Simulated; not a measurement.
The potassium ion K+, configuration [He] 2s2 2p4 3s2 3p6 4s2 (not the ground configuration). Calculated with a radial shooting solver on a logarithmic mesh with Libxc functionals: non-relativistic Kohn-Sham, r2SCAN, spin-polarised, spherical densities, point nucleus; open shells are filled with parallel spins first; meta-GGA in the generalised Kohn-Sham scheme.

Unscreened Slater integrals over Kohn-Sham orbitals (cm^-1). They are taken over the spin-up orbitals.

integral,value
"F0(4s,4s)",59589
"F0(4s,3p)",75474
"G1(4s,3p)",4892.4
"F0(4s,3s)",75803
"G0(4s,3s)",3499.5
"F0(3p,3p)",168290
"F2(3p,3p)",85058
"F0(3p,3s)",172060
"G1(3p,3s)",114800
"F0(3s,3s)",176190

Time and hardware: the run behind this took 0.1 s on one thread (processor not recorded).
